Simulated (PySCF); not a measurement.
Running PySCF for LiBi⁻

The script input.py:

```python
from pyscf import gto, dft

mol = gto.M(
    atom='Li 0 0 0; Bi 0 0 2.845',
    basis='crenbl',
    ecp={'Li': 'crenbl', 'Bi': 'crenbl'},
    charge=-1,
    spin=1,
    symmetry=True,
    verbose=3,
)
mf = dft.UKS(mol, xc='tpssh')
mf.kernel()
mf.dip_moment()
print('orbital energies (hartree):', [e[max(0, n-3):n+3].round(4) for e, n in zip(mf.mo_energy, mol.nelec)])
```

```bash
$ OMP_NUM_THREADS=1 python input.py
```

It prints:

```
SCF not converged.
SCF energy = -72.3099931645718 after 50 cycles  <S^2> = 1.0016308  2S+1 = 2.2375262

WARN: System has nonzero charge -1; the dipole moment is origin-dependent.
Location of origin: [0. 0. 0.]

Dipole moment(X, Y, Z, Debye):  0.00000,  0.00000, -9.18542
orbital energies (hartree): [array([-0.0123,  0.0192,  0.0192,  0.0654,  0.1139,  0.1139]), array([-0.3072,  0.0036,  0.0359,  0.0359,  0.0589,  0.1082])]
```

In short: not converged: SCF.

Run time: 24 s on 1 thread of Arm Neoverse N1 (shared host).

The run did not converge; its numbers are not results. The basis has no diffuse functions, which an anion needs. The dipole of an ion depends on the origin.
